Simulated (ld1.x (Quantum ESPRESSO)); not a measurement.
# Configuration tests for B (Z = 5) (PAW)

| Property | Result |
| --- | --- |
| Element | B (Z = 5) |
| Generator | ld1.x (Quantum ESPRESSO) 7.5 |
| Type | PAW |
| Functional | PBEsol |
| Relativity | scalar-relativistic |
| Frozen core | [He] |
| Valence charge | 3 |
| Reference configuration | 2s1 2p2 |
| Partial waves | 2s (bound): rcut 1.05, rcutus 1.25 bohr; 2s channel at 1.05 Ry: rcut 1.05, rcutus 1.25 bohr; 2p (bound): rcut 2.10, rcutus 2.40 bohr; 2p channel at 0.25 Ry: rcut 2.10, rcutus 2.40 bohr; 3d channel at 0.3 Ry: rcut 2.10, rcutus 2.50 bohr |
| Local potential | all-electron potential smoothed inside 0.95 bohr (lloc = -1) |
| Core correction | Bessel-smoothed model core inside 1.30 bohr |
| Augmentation charge | PSQ, inside the norm-conserving radii |

Energies are relative to the spin-unpolarised reference configuration 2s1 2p2; without spin polarisation the order of configurations can differ from experiment.

Its overlap operator is not positive definite in a basis up to 400 Ry (lowest eigenvalue d -11.25), so the file is unfit for use: the generalised eigenproblem breaks down once the basis is large enough, and its test numbers describe a broken file.

| valence configuration | charge | ΔE all-electron (eV) | error AE − PS (meV) |
| --- | --- | --- | --- |
| 2s2 2p1 | 0 | -5.819 | -0.3 |
| 2s2 2p0 | +1 | 2.320 | +0.1 |
| 2s1 2p0 | +2 | 27.582 | -2.7 |
| 2s0 2p3 | 0 | 5.837 | -0.5 |
| 2s2 2p0.5 | +0.5 | -2.964 | -0.1 |
| 2s2 2p1.3 | -0.3 | -6.544 | -0.2 |
| 2s1 2p1 | +1 | 8.445 | -0.3 |

Levels in the configuration 2s0 2p3:

| level | all-electron (eV) | pseudo (eV) |
| --- | --- | --- |
| 2p | -4.409 | -4.409 |

The ghost test of this file was not conclusive.

The calculation behind this took 0.99 s (wall time) on one thread (processor not recorded).
